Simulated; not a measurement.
Am XLI, 55 electrons, occupied as [Kr] 4d10 4f9. Calculated with a radial shooting solver on a logarithmic mesh with Libxc functionals: Dirac Kohn-Sham, PBE, spin-unpolarised, spherical densities, finite nucleus; open shells fill j = l - 1/2 first; Fermi nuclear charge, rms radius 5.9048 fm.

Spin-orbit splittings of the eigenvalues, e(l+1/2) - e(l-1/2), with zeta = 2 splitting/(2l+1) and mean radii in bohr:

shell  occ.  splitting (eV)  zeta (eV)  <r> j=l-1/2  <r> j=l+1/2
2p        6            4498       2998      0.04331      0.05395
3p        6            1052      701.6       0.1310       0.1498
3d       10           210.2      84.10       0.1289       0.1344
4p        6           301.1      200.7       0.2923       0.3249
4d       10           57.37      22.95       0.3161       0.3252
4f        9           16.62      4.748       0.3013       0.3054
5p        0           110.0      73.36       0.5487       0.5933

Cost: the run behind this took 0.11 s (wall time) on one thread (processor not recorded).
